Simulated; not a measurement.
Values are calculated unless marked as measured or tabulated.
Species: Sg+. Configuration: [Rn] 5f14 6d3 7s2.

Level of theory: scalar-relativistic Kohn-Sham, PBE, spin-polarised, spherical densities, finite nucleus; open shells are filled with parallel spins first (spin-orbit coupling, left out, can overturn this in heavy ions); Fermi nuclear charge, rms radius 5.97 fm (estimated from 0.836 A^(1/3) + 0.57 fm) (a radial shooting solver on a logarithmic mesh with Libxc functionals).

Energy parts (eV):
| part | energy |
|---|---|
| total | -1100813.90 |
| kinetic | 1394561.01 |
| electron-nucleus | -2877036.51 |
| Hartree | 398367.60 |
| exchange-correlation | -16706.00 |

Orbitals (lengths in bohr, moments of r in powers of bohr):
orbital  occ.  eigenvalue (eV)       <r^4>
1s up       1        -165709.7   8.798e-08
1s down     1        -165709.7   8.798e-08
2s up       1        -32853.81  0.00001112
2s down     1        -32853.75  0.00001112
2p up       3        -25611.48  0.00001216
2p down     3        -25611.42  0.00001216
3s up       1        -8667.315   0.0003926
3s down     1        -8667.299   0.0003926
3p up       3        -6717.057   0.0005380
3p down     3        -6717.040   0.0005379
3d up       5        -5388.878   0.0004271
3d down     5        -5388.839   0.0004271
4s up       1        -2397.378    0.007439
4s down     1        -2397.329    0.007439
4p up       3        -1764.544     0.01138
4p down     3        -1764.500     0.01138
4d up       5        -1258.364     0.01387
4d down     5        -1258.311     0.01387
4f up       7        -766.9061     0.01323
4f down     7        -766.8571     0.01322
5s up       1        -587.8981      0.1138
5s down     1        -587.7768      0.1138
5p up       3        -381.1643      0.2006
5p down     3        -381.0640      0.2006
5d up       5        -202.4046      0.3663
5d down     5        -202.3088      0.3653
5f up       7         -38.9529       1.469
5f down     7         -38.6294       1.409
6s up       1         -99.9307       2.434
6s down     1         -99.2830       2.385
6p up       3         -49.8926       6.615
6p down     3         -48.5842       6.437
6d up       3         -12.5608       49.59
6d down     0         -10.7805       57.56
7s up       1         -14.7951       108.2
7s down     1         -13.2724       124.0

The highest occupied level is 6d up at -12.561 eV. The density falls to 0.001 e/bohr^3 at r = 4.44 bohr. Spin moment in Bohr magnetons: 3. Summed over all electrons, <r^2> = 72.04 bohr^2, which gives a Langevin (diamagnetic) susceptibility term of -57.1 x 10^-6 cm^3/mol. The electron density at the nucleus is 2.341e+07 e/bohr^3 (large components only).

Cost: the calculation behind this took 0.48 s of wall time on one thread (processor not recorded).
